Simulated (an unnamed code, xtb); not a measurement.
C2H7AlClN: where a starting geometry ends

The starting geometry of this gas-phase singlet was built from a drawn formula by distance geometry and a force field; its bonds are those of `N[CH2][AlH][CH2]Cl`.

```xyz
12

C    -0.5791    0.4723    1.9544
C     2.2006   -1.5247    1.6816
Al    1.3235    0.2732    1.5586
Cl    1.9888   -2.1438    3.3260
N    -1.1804   -0.7920    2.2985
H    -1.2289   -1.3750    1.4332
H    -2.2143   -0.6141    2.5974
H    -0.6780    1.2082    2.7604
H    -1.1171    0.8904    1.0767
H     2.2146    1.5129    1.1183
H     3.2727   -1.4758    1.4077
H     1.6716   -2.2453    0.9528
```

Q: Predict what it relaxes into with r2SCAN-D4/def2-SVP.

A: A new bond forms, giving a structure with Cl4 bridging Al3 and C2, given below by its coordinates. Contacts that close: Al3–Cl4 (3.07 → 2.46 Å).

The energy falls by 0.57 eV over 14 steps:

```json
{"step": "1", "E − E(last) (eV)": "0.567"}
{"step": "2", "E − E(last) (eV)": "0.290"}
{"step": "4", "E − E(last) (eV)": "0.134"}
{"step": "5", "E − E(last) (eV)": "0.057"}
{"step": "7", "E − E(last) (eV)": "0.016"}
{"step": "8", "E − E(last) (eV)": "0.007"}
{"step": "10", "E − E(last) (eV)": "0.002"}
{"step": "11", "E − E(last) (eV)": "0.001"}
{"step": "13", "E − E(last) (eV)": "0.000"}
{"step": "14", "E − E(last) (eV)": "0.000"}
```

Final geometry (Å):

```yaml
atoms:
  - { symbol: C, position_ang: [-0.5714, 0.4343, 1.9875] }
  - { symbol: C, position_ang: [2.0544, -1.5691, 1.5000] }
  - { symbol: Al, position_ang: [1.3601, 0.2714, 1.6200] }
  - { symbol: Cl, position_ang: [2.3802, -1.1719, 3.3265] }
  - { symbol: N, position_ang: [-1.1849, -0.9015, 2.0264] }
  - { symbol: H, position_ang: [-1.2277, -1.2903, 1.0840] }
  - { symbol: H, position_ang: [-2.1559, -0.8491, 2.3399] }
  - { symbol: H, position_ang: [-0.6319, 0.8738, 3.0033] }
  - { symbol: H, position_ang: [-1.0868, 1.1788, 1.3367] }
  - { symbol: H, position_ang: [2.3387, 1.4855, 1.3204] }
  - { symbol: H, position_ang: [3.0330, -1.8516, 1.0909] }
  - { symbol: H, position_ang: [1.3659, -2.4241, 1.5300] }
```

From the same start GFN2-xTB ends elsewhere, differing in Al3–N5 (2.08 against 2.83 Å here).

The end wasn't checked by frequencies. Run with the unnamed code, 83 s on 2 threads of AMD EPYC (Zen 3), on a shared host.
